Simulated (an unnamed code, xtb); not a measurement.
# C6H8Se: 7 structures ranked

7 gas-phase structures of C6H8Se, from a drawn sample of its isomers (lower ones may exist). Each was relaxed with GFN2-xTB; where two conformers were screened, the lower at r2SCAN-D4/def2-SVP is listed:

A. `C[Se]C1=CC=CC1`, a singlet
B. `C=C1C=CC[Se]C1`, a singlet
C. `CC1=CCC=C[Se]1`, a singlet
D. `C1=C[Se]C2(C1)CC2`, a singlet
E. `Cc1cc[se]c1C`, a singlet
F. `C=C[C@@H]1CC=C[Se]1`, a singlet
G. `C=CC1=CCC[Se]1`, a singlet

Make a reasoned guess at their ranking by r2SCAN-D4/def2-SVP single-point energy.

Calculated order at r2SCAN-D4/def2-SVP: E (0.0), C (75.1), B (79.1), G (79.1), A (90.6), F (105.8), D (122.8) kJ/mol. Less than 1 kcal/mol parts C and B; B and G, so the order within those pairs means little.

Energies above the lowest of each column, in kJ/mol; the last columns are at PBE-D3(BJ)/def2-SVP geometries and were run for some of them only (a dash: not run or not comparable):

| structure | GFN2-xTB | HF/STO-3G | r2SCAN-D4/def2-SVP | PBE-D3(BJ)/def2-SVP | CCSD(T)/def2-SVP + ΔMP2/def2-TZVPP |
| --- | --- | --- | --- | --- | --- |
| E | 0.0 | 0.0 | 0.0 | 0.0 | 0.0 |
| C | 72.7 | 62.8 | 75.1 | 72.0 | 65.6 |
| B | 77.1 | 89.3 | 79.1 | 75.7 | – |
| G | 76.6 | 79.1 | 79.1 | 75.5 | 64.8 |
| A | 73.2 | 85.8 | 90.6 | – | – |
| F | 99.2 | 106.0 | 105.8 | – | – |
| D | 74.1 | 72.9 | 122.8 | – | – |

Every level run on E puts it lowest or level with the lowest. CCSD(T)/def2-SVP + ΔMP2/def2-TZVPP orders those it was run on as E (0.0), G (64.8), C (65.6) kJ/mol. Less than 1 kcal/mol parts G and C, so the order within that pair means little. Flexible structures stand in one conformer each, not always the lowest. Frequencies (GFN2-xTB) were run for C, E, G alone. ΔMP2 is the change of the MP2 energy from the smaller to the larger basis.

Over these structures GFN2-xTB departs from r2SCAN-D4/def2-SVP by 12.4 kJ/mol on average once a common shift is removed. The r2SCAN-D4/def2-SVP energy: about 2.3 s on a shared host (unnamed code).

Hardware for the timed runs behind this: 2 threads of Intel Xeon 6975P-C (Granite Rapids). The machines were shared with other jobs. The unnamed code was a development build.
